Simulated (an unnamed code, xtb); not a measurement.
One start, two levels: Sb2Br2, start arrangement: one intended bridge.

```xyz
4

Sb    -0.6961    -1.7154    -1.3952
Sb     0.1630     0.1056     0.5216
Br     0.9277     0.6290     2.9497
Br    -0.3946     0.9809    -2.0760
```
Charge 0, spin multiplicity 1.

With GFN2-xTB as run in xtb 6.7.1 the first stationary point (minimum) lies 146.7 kJ/mol below the start; the atoms rearrange to a network that is a trans-bent chain Br–Sb–Sb–Br; point group C2h.

Problem. What does PBE0-D3(BJ)/def2-TZVP with def2 ECPs, restricted as run in the unnamed code give from the same start?

Solution. The same connectivity: the first stationary point (minimum) lies 148.4 kJ/mol below the start; the atoms rearrange to a network that is a trans-bent chain Br–Sb–Sb–Br; point group C2h.
Distances (Å): Sb1–Sb2 2.625, Sb1–Br4 2.524, Sb2–Br3 2.524; angles (°): Sb2–Sb1–Br4 93.4, Sb1–Sb2–Br3 93.5. Spin–orbit coupling is left out, which matters for heavy atoms. Bonds are judged by distance (1.2 times the sum of covalent radii, 1.32 for bridging hydrogen, 1.5 where pieces are held stiffly; atoms across a flat four-ring of two O, N, S or halogen bridges, and doubly bridged s-block atoms, are not joined).
